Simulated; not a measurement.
Reaction (ligand exchange at the Al–C bond): `C=C(I)[CH2][AlH2]` + `FCS` → `FC[S][AlH2]` + `C=C(C)I`

Gas-phase electronic energies from the program, PBE0-D4/def2-TZVP geometries. CBS: MP2 limit from def2 TZ/QZ plus the TZ coupled-cluster correction, frozen cores. Functionals use def2-TZVPP. B3LYP here is the variant with VWN-RPA as its local correlation; programs differ in this. def2 core potentials past Kr. For I outer-core shells are correlated without core-valence functions, which leaves a few kJ/mol of doubt a bond. One conformer a species, not always the lowest. Close contacts that the SMILES don't draw, and that count in the energies: Al···I 2.94 Å in `C=C(I)[CH2][AlH2]`; Al···F 2.00 Å in `FC[S][AlH2]`.

`C=C(I)[CH2][AlH2]`:

Cartesian coordinates in Å:
```
C 0.025 -1.982 0.323
C -0.165 -0.681 0.461
I -2.184 0.043 0.602
C 0.743 0.471 0.372
Al -0.251 1.684 -0.880
H -0.777 -2.706 0.303
H 1.043 -2.346 0.220
H 0.791 1.001 1.330
H 1.749 0.149 0.090
H -0.494 3.194 -0.456
H -0.479 1.174 -2.365
```

`FCS`:

Cartesian coordinates in Å:
```
F 0.071 -1.501 0.279
C -0.180 -0.293 -0.327
S 0.958 0.993 0.176
H -1.208 -0.009 -0.102
H -0.050 -0.412 -1.405
H 0.410 1.222 1.380
```

`FC[S][AlH2]`:

```xyz
8

F    -0.567    0.125    0.927
C     0.165   -1.105    0.558
S     1.260   -0.657   -0.772
Al   -0.076    1.176   -0.698
H    -0.628   -1.799    0.286
H     0.675   -1.402    1.472
H    -1.418    1.129   -1.535
H     0.588    2.533   -0.237
```

`C=C(C)I`:

```xyz
9

C    -1.164   -0.605    0.511
C     0.034   -0.050    0.435
C     0.696    0.437   -0.805
I     1.170    0.204    2.186
H    -1.599   -0.943    1.442
H    -1.748   -0.735   -0.395
H     0.923    1.504   -0.734
H     1.642   -0.083   -0.973
H     0.045    0.272   -1.666
```

| level | ΔE (eV) |
| --- | --- |
| PBE-D4 | -0.96 |
| B3LYP-D4 | -1.09 |
| SCS-MP2/def2-QZVPP | -1.18 |
| CCSD/CBS(def2) | -1.17 |

(1) What does CCSD(T)/CBS give? (Best estimate.)

Largest T1 diagnostic among the species: 0.012.

Results:

(1) The calculation gave: -1.15 eV. The listed levels differ from it by 0.19, 0.06, -0.03, -0.02 eV.

The D4 term adds +0.05 eV with B3LYP and +0.03 eV with PBE0; it sums over pairs of atoms, weighted by their polarisabilities, and B3LYP, whose exchange is more repulsive, gets the larger term. From PBE to PBE0 (25 % exact exchange), in def2-TZVPP and without D4, ΔE moves by −0.07 eV. In def2-TZVPP, CCSD(T) changes the Hartree–Fock value by +0.19 eV (the triples alone add +0.03 eV) and MP2 changes it by +0.20 eV.

CCSD(T)/CBS has its own doubt, a few kJ/mol and more with outer-core shells, so smaller differences from it don't rank the levels.

Wall times of runs on species here (6 to 11 atoms): PBE-D4/def2-TZVPP single point (4 runs), 1.1 to 3.1 s each; PBE0-D4/def2-TZVPP single point (4 runs), 1.2 to 4.1 s each; B3LYP-D4/def2-TZVPP single point (4 runs), 1.9 to 6.5 s each; PBE0-D4/def2-TZVP relaxation (4 runs), 13 to 44 s each; PBE0-D4/def2-TZVP vibrational analysis (3 runs), 38 s to 4 min each; CCSD(T)/def2-TZVPP single point (4 runs), 14 s to 5.1 min each. They ran on 2 to 4 threads of AMD EPYC 9R45 or Arm Neoverse V1 (where recorded). Some hosts were shared, so the times are rough. The program was a development build.
